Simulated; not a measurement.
A set of 12 reactions (ligand exchange), with CCSD(T)/CBS values in kJ/mol:

| reaction | ΔE |
| --- | --- |
| `O[BH][AlH2]` + `OC[SiH2][SiH3]` → `[AlH2][O]C[SiH2][SiH3]` + `BO` | -183.5 |
| `C=N[SiH2]N` + `C=CS` → `C=CS[SiH2]N` + `C=N` | -22.6 |
| `B[SiH2]N[SiH2]F` + `CB(N)N` → `BNB(C)N` + `F[SiH2]N[SiH3]` | -163.6 |
| `[F][AlH][SiH2]Cl` + `CNC(C)C` → `CC(C)N(C)[SiH2]Cl` + `[F][AlH2]` | -68.4 |
| `CC(C)=CBF` + H–F → `FBF` + `C=C(C)C` | -128.0 |
| `CNC(N)[SiH3]` + `C[O][Sc]([OH])[Cl]` → `C[O][Sc]([Cl])[O][SiH3]` + `CNCN` | -135.4 |
| `[F][InH][SH]` + `CC(C)N` → `CC(C)[NH][InH][F]` + H₂S | 70.3 |
| `[AlH2][S][AlH][SiH3]` + `O[SiH2][SeH]` → `O[SiH2][Se][SiH3]` + `[AlH2][S][AlH2]` | -53.6 |
| `[SiH3][SiH2]CCl` + `O[SiH3]` → `[SiH3]O[SiH2][SiH3]` + `CCl` | -108.3 |
| `[CH3][AlH][O]BN` + `N=CO` → `NB/N=C/O` + `[CH3][AlH][OH]` | 49.3 |
| `N=C=CNB[SiH3]` + `C[SiH2]O` → `C[SiH2]OB[SiH3]` + `N=C=CN` | 24.3 |
| `C[SiH2]O[SiH2]F` + `O[SiH](O)O` → `O[SiH](O)O[SiH2]F` + `C[SiH2]O` | 5.1 |

Program: an electronic-structure code. Geometries: PBE0-D4/def2-TZVP. ΔE: electronic, gas phase. CBS: MP2 limit from def2 TZ/QZ plus the TZ coupled-cluster correction, frozen cores. This one scheme is used for every species. Functionals use def2-TZVPP. def2 core potentials past Kr. For In, Sc, Se outer-core shells are correlated without core-valence functions, which leaves a few kJ/mol of doubt a bond. Scalar relativity is left out up to krypton. Each species was taken in one conformer, which may not be the lowest. Close contacts that the SMILES don't draw, and that count in the energies: H···Al 2.01 Å in `[AlH2][S][AlH][SiH3]`.

Problem. Give the mean, mean absolute and largest difference (level minus CCSD(T)/CBS, kJ/mol) for: r2SCAN-D4, PBE0-D4, ωB97M-V, B2PLYP, PBE, HF/def2-TZVPP, SCS-MP2/def2-TZVPP, CCSD/def2-TZVPP, CCSD(T)/def2-TZVPP, HF/def2-QZVPP, MP2/def2-QZVPP, SCS-MP2/def2-QZVPP, HF/CBS(def2), MP2/CBS(def2). (Estimate.)

Solution. Computed: 
```csv
level,mean,mean absolute,largest
r2SCAN-D4,3.2,4.0,10.8
PBE0-D4,6.8,7.9,15.1
ωB97M-V,0.4,2.9,8.6
B2PLYP,-1.4,4.4,8.7
PBE,10.1,11.5,28.1
HF/def2-TZVPP,-8.0,17.4,-30.7
SCS-MP2/def2-TZVPP,-4.5,5.4,-10.2
CCSD/def2-TZVPP,-1.0,2.9,-7.9
CCSD(T)/def2-TZVPP,-0.2,1.3,-4.8
HF/def2-QZVPP,-8.8,18.1,-33.0
MP2/def2-QZVPP,-3.7,4.3,-13.2
SCS-MP2/def2-QZVPP,-4.6,5.3,-12.3
HF/CBS(def2),-8.9,18.2,-33.4
MP2/CBS(def2),-3.3,4.4,-12.4
```

The largest T1 diagnostic in the set is 0.016, for `N=C=CNB[SiH3]` (customary mark 0.02).

CCSD(T)/CBS is a level of theory with its own doubt, and the functionals carry their triple-zeta basis error, so these figures describe this set and don't rank the functionals.

Wall-clock times of runs on species here (2 to 19 atoms): PBE0-D4/def2-TZVPP single point (47 runs), 0.15 to 13 s each on 2 to 4 threads, plus one NVIDIA H100 GPU for 3 of the runs; wB97M-V/def2-TZVPP single point (47 runs), 0.55 to 29 s each on 2 to 4 threads, plus one NVIDIA H100 GPU for 3 of the runs; MP2/def2-QZVPP single point (34 runs), 3.4 to 48 s each on 2 to 4 threads, plus one NVIDIA H100 GPU for 3 of the runs; PBE0-D4/def2-TZVP vibrational analysis (36 runs), 1.2 s to 4.7 min each on 2 to 4 threads, plus one NVIDIA H100 GPU for 2 of the runs. They ran on various AMD EPYC, Arm Neoverse and Intel Xeon processors (where recorded). Some hosts and some GPUs were shared, and the program was a development build.
